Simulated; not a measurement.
Correlation energies of `C[N]([SiH3])[ZnH]` by basis set

```tsv
atom	x (Å)	y (Å)	z (Å)
C1	1.1469	-0.0414	0.9155
N2	0.1891	-0.0994	-0.1788
Si3	-1.4181	0.4034	0.1228
Zn4	0.6221	-0.6834	-1.8580
H5	1.2711	0.9806	1.2978
H6	2.1392	-0.3857	0.6106
H7	0.8408	-0.6709	1.7619
H8	-2.0962	-0.4034	1.1825
H9	-1.5148	1.8307	0.5556
H10	-2.1669	0.2388	-1.1583
H11	0.9868	-1.1695	-3.2517
```

The species carries charge 0 and has multiplicity 1. For Zn the d shell is correlated and the shells below it are frozen. Scalar relativity is left out up to krypton. All single points use the PBE0-D4/def2-TZVP geometry. Frozen core, restricted reference.

```tsv
basis	HF (Eh)	MP2 corr.
def2-SVP	-2162.71817	-0.72835
def2-TZVPP	-2163.17552	-1.03596
def2-QZVPP	-2163.23148	-1.10672
```

(1) Estimate the CCSD correlation energy and the (T) correction in each basis where they were run (hartree).

Answers

(1) 
```csv
basis,CCSD corr.,(T)
def2-SVP,-0.75349,-0.02132
def2-TZVPP,-1.02829,-0.03614
```

Wall times of runs on this molecule (11 atoms): PBE0-D4/def2-SVP single point, 0.75 s; PBE0-D4/def2-TZVPP single point, 1.9 s; PBE0-D4/def2-TZVP relaxation, 25 s; PBE0-D4/def2-TZVP vibrational analysis, 85 s. They ran on 4 threads of Intel Xeon 6985P-C. The hosts were shared, and the program was a development build.
